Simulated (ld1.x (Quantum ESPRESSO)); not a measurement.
**Building the TM potential for Ag (PBE, fully relativistic).**

Input for ld1.x (Quantum ESPRESSO) 7.5:

```
&input
   title='Ag', zed=47., rel=2, dft='PBE', iswitch=3,
   config='[Kr] 4d10 4f-2 5s1 5p0', rel_dist='average',
   nld=7, rlderiv=1.75, eminld=-9.0, emaxld=5.0, deld=0.04
 /
 &inputp
   pseudotype=2, tm=.true., lloc=0,
   nlcc=.false.,
   file_pseudopw='Ag.UPF', file_wfcaegen='ae.wfc', file_wfcncgen='nc.wfc', file_beta='beta', file_chi='chi'
 /
4
4P  2  1   6.00   0.00  1.60  1.60  0.0
4D  3  2  10.00   0.00  1.20  1.20  0.0
4F  4  3  -2.00  -0.05  1.50  1.50  0.0
4S  1  0   2.00   0.00  0.95  0.95  0.0
 &test
   configts(1)='4s2 4p6 4d10 5s1 5p0'
 /
```

Command:

```bash
ld1.x < Ag.in > Ag.out
```

The program printed (shortened: banner, matrices, multipoles, cross overlaps and the repeated all-electron block are left out):

```
Program LD1 v.7.5
     --------------------------- All-electron run ----------------------------

     Ag
     dirac relativistic calculation

     atomic number is 47.00
     dft =PBE   lsd =0 sic =0 latt =0  beta=0.20 tr2=1.0E-14
     Exchange-correlation= PBE
                           (   1   4   3   4   0   0   0)
     mesh =1237 r(mesh) =  99.46963 a.u. xmin = -7.00 dx = 0.01250
     1 Ry =  13.60569312 eV, c = 137.03599908

     n l j   nl                  e(Ry)          e(Ha)          e(eV)
     Spin orbit split results
     1 0 0.5 1S 1( 2.00)     -1860.6599      -930.3300    -25315.5680
     2 0 0.5 2S 1( 2.00)      -273.8829      -136.9415     -3726.3670
     2 1 0.5 2P 1( 2.00)      -254.5090      -127.2545     -3462.7719
     2 1 1.5 2P 1( 4.00)      -241.6227      -120.8113     -3287.4438
     3 0 0.5 3S 1( 2.00)       -50.2127       -25.1064      -683.1791
     3 1 0.5 3P 1( 2.00)       -42.5076       -21.2538      -578.3449
     3 1 1.5 3P 1( 4.00)       -40.2334       -20.1167      -547.4030
     4 0 0.5 4S 1( 2.00)        -6.9819        -3.4910       -94.9941
     4 1 0.5 4P 1( 2.00)        -4.5601        -2.2801       -62.0437
     4 1 1.5 4P 1( 4.00)        -4.1864        -2.0932       -56.9595
     3 2 1.5 3D 1( 4.00)       -26.5975       -13.2988      -361.8780
     3 2 2.5 3D 1( 6.00)       -26.1396       -13.0698      -355.6473
     4 2 1.5 4D 1( 4.00)        -0.5720        -0.2860        -7.7820
     4 2 2.5 4D 1( 6.00)        -0.5310        -0.2655        -7.2253
     5 0 0.5 5S 1( 1.00)        -0.3238        -0.1619        -4.4058
     5 1 0.5 5P 1( 0.00)        -0.0598        -0.0299        -0.8141
     5 1 1.5 5P 1( 0.00)        -0.0518        -0.0259        -0.7046
     Averaged results
     1 0     1S 1( 2.00)     -1860.6599      -930.3300    -25315.5680
     2 0     2S 1( 2.00)      -273.8829      -136.9415     -3726.3670
     2 1     2P 1( 6.00)      -245.9181      -122.9591     -3345.8865
     3 0     3S 1( 2.00)       -50.2127       -25.1064      -683.1791
     3 1     3P 1( 6.00)       -40.9914       -20.4957      -557.7169
     4 0     4S 1( 2.00)        -6.9819        -3.4910       -94.9941
     4 1     4P 1( 6.00)        -4.3110        -2.1555       -58.6543
     3 2     3D 1(10.00)       -26.3228       -13.1614      -358.1396
     4 2     4D 1(10.00)        -0.5474        -0.2737        -7.4480
     5 0     5S 1( 1.00)        -0.3238        -0.1619        -4.4058
     5 1     5P 1( 0.00)        -0.0545        -0.0272        -0.7411

     final scf error:  1.4E-15 reached in  28 iterations

     Etot =  -10634.487715 Ry,   -5317.243857 Ha, -144689.576367 eV

     Ekin =   11129.560654 Ry,    5564.780327 Ha,  151425.386858 eV
     Encl =  -25790.798829 Ry,  -12895.399415 Ha, -350901.694265 eV
     Eh   =    4325.638846 Ry,    2162.819423 Ha,   58853.314706 eV
     Exc  =    -298.888387 Ry,    -149.444193 Ha,   -4066.583666 eV

     normalization and overlap integrals

     s(1S/1S) =  1.000000  <r> =   0.0311  <r2> =    0.0013  r(max) =   0.0202
     s(2S/2S) =  1.000000  <r> =   0.1345  <r2> =    0.0214  r(max) =   0.1136
     s(2P/2P) =  1.000000  <r> =   0.1141  <r2> =    0.0160  r(max) =   0.0885
     s(2P/2P) =  1.000000  <r> =   0.1192  <r2> =    0.0173  r(max) =   0.0930
     s(3S/3S) =  1.000000  <r> =   0.3683  <r2> =    0.1553  r(max) =   0.3328
     s(3P/3P) =  1.000000  <r> =   0.3600  <r2> =    0.1507  r(max) =   0.3206
     s(3P/3P) =  1.000000  <r> =   0.3709  <r2> =    0.1598  r(max) =   0.3287
     s(4S/4S) =  1.000000  <r> =   0.9121  <r2> =    0.9435  r(max) =   0.8186
     s(4P/4P) =  1.000000  <r> =   0.9797  <r2> =    1.1012  r(max) =   0.8606
     s(4P/4P) =  1.000000  <r> =   1.0114  <r2> =    1.1743  r(max) =   0.8824
     s(3D/3D) =  1.000000  <r> =   0.3437  <r2> =    0.1409  r(max) =   0.2725
     s(3D/3D) =  1.000000  <r> =   0.3472  <r2> =    0.1436  r(max) =   0.2759
     s(4D/4D) =  1.000000  <r> =   1.4025  <r2> =    2.4486  r(max) =   1.0252
     s(4D/4D) =  1.000000  <r> =   1.4290  <r2> =    2.5507  r(max) =   1.0381
     s(5S/5S) =  1.000000  <r> =   3.1662  <r2> =   11.7180  r(max) =   2.4902
     s(5P/5P) =  1.000000  <r> =   5.1650  <r2> =   32.6579  r(max) =   3.7149
     s(5P/5P) =  1.000000  <r> =   5.4395  <r2> =   36.2386  r(max) =   3.9054

     ------------------------ End of All-electron run ------------------------

     --------------------- Generating NC pseudopotential ---------------------

      Generating local pot.: lloc=0, matching radius rcloc =   0.9500

     Fully relativistic calculation: |psi|^2

     Wfc 4P LC norm =  0.99961719 SC norm =  0.00038245 missing  0.00000037

     Wfc 4P LC norm =  0.99963733 SC norm =  0.00036110 missing  0.00000157

     Wfc 4D LC norm =  0.99979230 SC norm =  0.00020765 missing  0.00000004

     Wfc 4D LC norm =  0.99979835 SC norm =  0.00019300 missing  0.00000865

      Wfc   4P  rcut= 1.608  Using Troullier-Martins method

      Wfc   4P  rcut= 1.608  Using Troullier-Martins method

      Wfc   4D  rcut= 1.191  Using Troullier-Martins method

      Wfc   4D  rcut= 1.191  Using Troullier-Martins method

      Wfc   4F  rcut= 1.492  Using Troullier-Martins method

      Wfc   4F  rcut= 1.492  Using Troullier-Martins method

     ------------------- End of pseudopotential generation -------------------

     Computing logarithmic derivative in   1.74390
     Computing logarithmic derivative in   1.74390
     Computing the partial wave expansion
       no projector for channel:   0
     R is outside the sphere for l=    1 j= 0.50
     R is outside the sphere for l=    1 j= 1.50
     R is outside the sphere for l=    2 j= 1.50
     R is outside the sphere for l=    2 j= 2.50
     R is outside the sphere for l=    3 j= 2.50
     R is outside the sphere for l=    3 j= 3.50

     ---------------------- Testing the pseudopotential ----------------------

     Ag
     dirac relativistic calculation

     atomic number is 47.00   valence charge is 19.00
     dft =PBE   lsd =0 sic =0 latt =0  beta=0.20 tr2=1.0E-14
     mesh =1237 r(mesh) =  99.46963 xmin = -7.00 dx = 0.01250

     n l  j  nl             e AE (Ry)       e PS (Ry)    De AE-PS (Ry)
     1 0 0.5 4S   1( 2.00)       -6.98194       -6.98211        0.00017
     2 1 0.5 4P   1( 2.00)       -4.56013       -4.56013       -0.00000
     2 1 1.5 4P   1( 4.00)       -4.18645       -4.18645        0.00000
     3 2 1.5 4D   1( 4.00)       -0.57197       -0.57188       -0.00009
     3 2 2.5 4D   1( 6.00)       -0.53105       -0.53109        0.00004
     2 0 0.5 5S   1( 1.00)       -0.32382       -0.32951        0.00569  !
     3 1 0.5 5P   1( 0.00)       -0.05984       -0.06281        0.00297
     3 1 1.5 5P   1( 0.00)       -0.05179       -0.05891        0.00713  !

     eps = 1.7E-15  iter = 18

     Etot =  -10634.487715 Ry,   -5317.243857 Ha, -144689.576367 eV
     Etotps =  -293.918141 Ry,    -146.959071 Ha,   -3998.960030 eV

     Ekin =     108.438369 Ry,      54.219184 Ha,    1475.379165 eV
     Encl =    -619.023746 Ry,    -309.511873 Ha,   -8422.247120 eV
     Ehrt =     256.734779 Ry,     128.367390 Ha,    3493.054622 eV
     Ecxc =     -27.908874 Ry,     -13.954437 Ha,    -379.719576 eV
     Epseu=     -12.158669 Ry,      -6.079335 Ha,    -165.427121 eV

     ---------------------- End of pseudopotential test ----------------------
```

Generation and configuration tests took about 2.5 s on one core of a shared server CPU.

Transferability test of the new file with ld1.x, input:

```
&input
   title='Ag', zed=47., rel=2, dft='PBE', iswitch=2,
   config='[Kr] 4d10 4f-2 5s1 5p0', rel_dist='average'
 /
 &test
   file_pseudo='Ag.UPF', nconf=8,
   configts(1)='4s2 4p6 4d10 5s1 5p0',
   configts(2)='4s2 4p6 4d10 5s0 5p0',
   configts(3)='4s2 4p6 4d9 5s0 5p0',
   configts(4)='4s2 4p6 4d8 5s0 5p0',
   configts(5)='4s1 4p6 4d10 5s1 5p0',
   configts(6)='4s2 4p6 4d9 5s2 5p0',
   configts(7)='4s2 4p5 4d10 5s1 5p0',
   configts(8)='4s2 4p6 4d7 5s0 5p0'
 /
```

```bash
ld1.x < Ag.test.in > Ag.test.out
```

Pseudopotential blocks of its output, shortened (energy terms left out):

```
     ---------------------- Testing the pseudopotential ----------------------

     n l  j  nl             e AE (Ry)       e PS (Ry)    De AE-PS (Ry)
     1 0 0.5 4S   1( 2.00)       -6.98194       -6.98211        0.00017
     2 1 0.5 4P   1( 2.00)       -4.56013       -4.56013       -0.00000
     2 1 1.5 4P   1( 4.00)       -4.18645       -4.18645        0.00000
     3 2 1.5 4D   1( 4.00)       -0.57197       -0.57188       -0.00009
     3 2 2.5 4D   1( 6.00)       -0.53105       -0.53109        0.00004
     2 0 0.5 5S   1( 1.00)       -0.32382       -0.32951        0.00569  !
     3 1 0.5 5P   1( 0.00)       -0.05984       -0.06281        0.00297
     3 1 1.5 5P   1( 0.00)       -0.05179       -0.05891        0.00713  !

     eps = 1.7E-15  iter = 18

     Etot =  -10634.487715 Ry,   -5317.243857 Ha, -144689.576367 eV
     Etotps =  -293.918141 Ry,    -146.959070 Ha,   -3998.960030 eV

     ---------------------- End of pseudopotential test ----------------------

          ---------------------- Testing the pseudopotential ----------------------

     n l  j  nl             e AE (Ry)       e PS (Ry)    De AE-PS (Ry)
     1 0 0.5 4S   1( 2.00)       -7.58630       -7.59124        0.00494
     2 1 0.5 4P   1( 2.00)       -5.16629       -5.17080        0.00451
     2 1 1.5 4P   1( 4.00)       -4.79340       -4.79779        0.00439
     3 2 1.5 4D   1( 4.00)       -1.17456       -1.17837        0.00381
     3 2 2.5 4D   1( 6.00)       -1.13293       -1.13685        0.00391
     2 0 0.5 5S   1( 0.00)       -0.82952       -0.83940        0.00989  !
     3 1 0.5 5P   1( 0.00)       -0.47604       -0.48522        0.00918  !
     3 1 1.5 5P   1( 0.00)       -0.45689       -0.47844        0.02155  !

     eps = 1.1E-15  iter = 18

     Etot =  -10633.917417 Ry,   -5316.958708 Ha, -144681.817070 eV
     Etotps =  -293.340089 Ry,    -146.670045 Ha,   -3991.095237 eV
     dEtot_ae =       0.570298 Ry
     dEtot_ps =       0.578052 Ry,   Delta E=      -0.007754 Ry

     ---------------------- End of pseudopotential test ----------------------

          ---------------------- Testing the pseudopotential ----------------------

     n l  j  nl             e AE (Ry)       e PS (Ry)    De AE-PS (Ry)
     1 0 0.5 4S   1( 2.00)       -8.63861       -8.64260        0.00398
     2 1 0.5 4P   1( 2.00)       -6.20899       -6.21302        0.00403
     2 1 1.5 4P   1( 4.00)       -5.83177       -5.83589        0.00412
     3 2 1.5 4D   1( 3.60)       -2.15042       -2.15443        0.00401
     3 2 2.5 4D   1( 5.40)       -2.10507       -2.10923        0.00416
     2 0 0.5 5S   1( 0.00)       -1.52803       -1.54228        0.01425  !
     3 1 0.5 5P   1( 0.00)       -1.07709       -1.09503        0.01794  !
     3 1 1.5 5P   1( 0.00)       -1.04418       -1.09577        0.05158  !

     eps = 7.4E-16  iter = 16

     Etot =  -10632.291987 Ry,   -5316.145993 Ha, -144659.701964 eV
     Etotps =  -291.710603 Ry,    -145.855301 Ha,   -3968.924942 eV
     dEtot_ae =       2.195728 Ry
     dEtot_ps =       2.207538 Ry,   Delta E=      -0.011810 Ry

     ---------------------- End of pseudopotential test ----------------------

          ---------------------- Testing the pseudopotential ----------------------

     n l  j  nl             e AE (Ry)       e PS (Ry)    De AE-PS (Ry)
     1 0 0.5 4S   1( 2.00)       -9.82189       -9.82312        0.00123
     2 1 0.5 4P   1( 2.00)       -7.37845       -7.38084        0.00239
     2 1 1.5 4P   1( 4.00)       -6.99495       -6.99780        0.00285
     3 2 1.5 4D   1( 3.20)       -3.24374       -3.24686        0.00313
     3 2 2.5 4D   1( 4.80)       -3.19453       -3.19789        0.00336
     2 0 0.5 5S   1( 0.00)       -2.31003       -2.32934        0.01931  !
     3 1 0.5 5P   1( 0.00)       -1.77482       -1.80489        0.03006  !
     3 1 1.5 5P   1( 0.00)       -1.72811       -1.83507        0.10695  !

     eps = 4.5E-15  iter = 13

     Etot =  -10629.632025 Ry,   -5314.816013 Ha, -144623.511345 eV
     Etotps =  -289.046853 Ry,    -144.523426 Ha,   -3932.682779 eV
     dEtot_ae =       4.855690 Ry
     dEtot_ps =       4.871288 Ry,   Delta E=      -0.015599 Ry

     ---------------------- End of pseudopotential test ----------------------

          ---------------------- Testing the pseudopotential ----------------------

     n l  j  nl             e AE (Ry)       e PS (Ry)    De AE-PS (Ry)
     1 0 0.5 4S   1( 1.00)       -8.05092       -8.04598       -0.00494
     2 1 0.5 4P   1( 2.00)       -5.60945       -5.60873       -0.00072
     2 1 1.5 4P   1( 4.00)       -5.22643       -5.22616       -0.00027
     3 2 1.5 4D   1( 4.00)       -1.51887       -1.51675       -0.00212
     3 2 2.5 4D   1( 6.00)       -1.47251       -1.47063       -0.00188
     2 0 0.5 5S   1( 1.00)       -0.94549       -0.95597        0.01048  !
     3 1 0.5 5P   1( 0.00)       -0.55496       -0.56669        0.01173  !
     3 1 1.5 5P   1( 0.00)       -0.53184       -0.56824        0.03640  !

     eps = 6.6E-15  iter = 20

     Etot =  -10626.988521 Ry,   -5313.494260 Ha, -144587.544636 eV
     Etotps =  -286.421067 Ry,    -143.210534 Ha,   -3896.957148 eV
     dEtot_ae =       7.499194 Ry
     dEtot_ps =       7.497073 Ry,   Delta E=       0.002120 Ry

     ---------------------- End of pseudopotential test ----------------------

          ---------------------- Testing the pseudopotential ----------------------

     n l  j  nl             e AE (Ry)       e PS (Ry)    De AE-PS (Ry)
     1 0 0.5 4S   1( 2.00)       -7.28640       -7.28046       -0.00593  !
     2 1 0.5 4P   1( 2.00)       -4.85546       -4.84997       -0.00549  !
     2 1 1.5 4P   1( 4.00)       -4.47767       -4.47252       -0.00515  !
     3 2 1.5 4D   1( 3.60)       -0.81356       -0.80944       -0.00413
     3 2 2.5 4D   1( 5.40)       -0.76972       -0.76582       -0.00391
     2 0 0.5 5S   1( 2.00)       -0.40806       -0.41355        0.00549  !
     3 1 0.5 5P   1( 0.00)       -0.09887       -0.10294        0.00406
     3 1 1.5 5P   1( 0.00)       -0.08669       -0.09928        0.01259  !

     eps = 1.0E-15  iter = 20

     Etot =  -10634.187965 Ry,   -5317.093983 Ha, -144685.498067 eV
     Etotps =  -293.625878 Ry,    -146.812939 Ha,   -3994.983587 eV
     dEtot_ae =       0.299750 Ry
     dEtot_ps =       0.292263 Ry,   Delta E=       0.007486 Ry

     ---------------------- End of pseudopotential test ----------------------

          ---------------------- Testing the pseudopotential ----------------------

     n l  j  nl             e AE (Ry)       e PS (Ry)    De AE-PS (Ry)
     1 0 0.5 4S   1( 2.00)       -8.02287       -8.02309        0.00023
     2 1 0.5 4P   1( 1.67)       -5.58474       -5.58700        0.00226
     2 1 1.5 4P   1( 3.33)       -5.20335       -5.20549        0.00214
     3 2 1.5 4D   1( 4.00)       -1.50537       -1.50436       -0.00101
     3 2 2.5 4D   1( 6.00)       -1.45950       -1.45861       -0.00089
     2 0 0.5 5S   1( 1.00)       -0.94646       -0.95663        0.01017  !
     3 1 0.5 5P   1( 0.00)       -0.55581       -0.56724        0.01143  !
     3 1 1.5 5P   1( 0.00)       -0.53262       -0.56752        0.03491  !

     eps = 8.4E-15  iter = 24

     Etot =  -10629.683133 Ry,   -5314.841567 Ha, -144624.206706 eV
     Etotps =  -289.112438 Ry,    -144.556219 Ha,   -3933.575105 eV
     dEtot_ae =       4.804581 Ry
     dEtot_ps =       4.805703 Ry,   Delta E=      -0.001122 Ry

     ---------------------- End of pseudopotential test ----------------------

          ---------------------- Testing the pseudopotential ----------------------

     n l  j  nl             e AE (Ry)       e PS (Ry)    De AE-PS (Ry)
     1 0 0.5 4S   1( 2.00)      -11.11066      -11.10686       -0.00380
     2 1 0.5 4P   1( 2.00)       -8.64989       -8.64916       -0.00073
     2 1 1.5 4P   1( 4.00)       -8.25838       -8.25869        0.00031
     3 2 1.5 4D   1( 2.80)       -4.43380       -4.43445        0.00066
     3 2 2.5 4D   1( 4.20)       -4.38062       -4.38163        0.00101
     2 0 0.5 5S   1( 0.00)       -3.16180       -3.18693        0.02513  !
     3 1 0.5 5P   1( 0.00)       -2.55074       -2.59740        0.04666  !
     3 1 1.5 5P   1( 0.00)       -2.49020       -2.69932        0.20912  !

     eps = 5.0E-15  iter = 16

     Etot =  -10625.831394 Ry,   -5312.915697 Ha, -144571.801121 eV
     Etotps =  -285.244001 Ry,    -142.622000 Ha,   -3880.942340 eV
     dEtot_ae =       8.656321 Ry
     dEtot_ps =       8.674140 Ry,   Delta E=      -0.017819 Ry

     ---------------------- End of pseudopotential test ----------------------
```
